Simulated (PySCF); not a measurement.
This PySCF input asks for the NMR shieldings of SMILES C[C](=S)[GeH2][NH][SiH3], C₂H₉GeNSSi; the geometry comes from GFN2-xTB.

```python
import basis_set_exchange as bse
import numpy as np
from pyscf import gto, dft
from pyscf.prop import nmr

atoms = """
C     1.896837    1.006788    0.440807
C     1.700255   -0.237528   -0.340297
S     2.640504   -0.621821   -1.606449
Ge    0.184602   -1.437226    0.112549
N    -1.380901   -0.799439   -0.558649
Si   -2.252750    0.594442   -0.005046
H     0.981689    1.602544    0.404036
H     2.067268    0.752370    1.489447
H     2.733290    1.593747    0.065073
H    -0.014567   -1.510745    1.604698
H     0.410020   -2.775587   -0.527890
H    -1.516245   -1.009036   -1.536475
H    -3.554336    0.520581   -0.664346
H    -1.582982    1.860829   -0.349343
H    -2.317098    0.468071    1.449973
"""
names = dict.fromkeys(["C", "S", "Ge", "N", "Si", "H"], "pcSseg-1")
basis = {el: gto.basis.parse(bse.get_basis(n, elements=[el], fmt="nwchem")) for el, n in names.items()}
mol = gto.M(atom=atoms, basis=basis, charge=0, verbose=0)
mf = dft.RKS(mol, xc="PBE0")
mf.grids.level = 2
mf.grids.alignment = dft.numint.BLKSIZE   # the property module wants whole blocks of grid points
mf.conv_tol = 1e-9
mf.kernel()

calc = nmr.RKS(mf)   # GIAO
C = mf.mo_coeff
Co = C[:, mf.mo_occ > 0]
resp = mf.gen_response(singlet=True, hermi=2)
def vind(x):   # induced exchange potential for any number of trial vectors
    d = np.einsum("pi,xij,qj->xpq", C, 2 * x.reshape(-1, C.shape[1], Co.shape[1]), Co, optimize=True)
    return np.einsum("xpq,pi,qj->xij", resp(d - d.transpose(0, 2, 1)), C, Co, optimize=True).ravel()
mo1, _ = nmr.rhf.solve_mo1(calc, with_cphf=vind)
sigma = calc.kernel(mo1)
for i, s in enumerate(sigma):   # ppm
    print("%2d %-2s %9.2f" % (i, mol.atom_pure_symbol(i), np.trace(s) / 3))
```

**Question.** Give the expected output.

**Answer.** 
```
 0 C     133.86
 1 C    -139.43
 2 S    -844.91
 3 Ge   1423.80
 4 N     258.53
 5 Si    400.72
 6 H      27.87
 7 H      27.94
 8 H      28.17
 9 H      26.48
10 H      27.04
11 H      31.78
12 H      26.75
13 H      26.70
14 H      26.88
```

These numbers come from an equivalent density-fitted implementation of the same equations, which agrees with the script to about 0.01 ppm for H and up to a few tenths of a ppm for heavy atoms, so last digits may differ.

Relativistic effects, spin–orbit coupling among them, are left out; they matter for Ge and for the light atoms bonded to it.

Size and cost of the density-fitted run: 185 basis functions, 62 s wall time on 1 thread of an Arm Neoverse V1, shared host; peak memory 0.87 GiB.
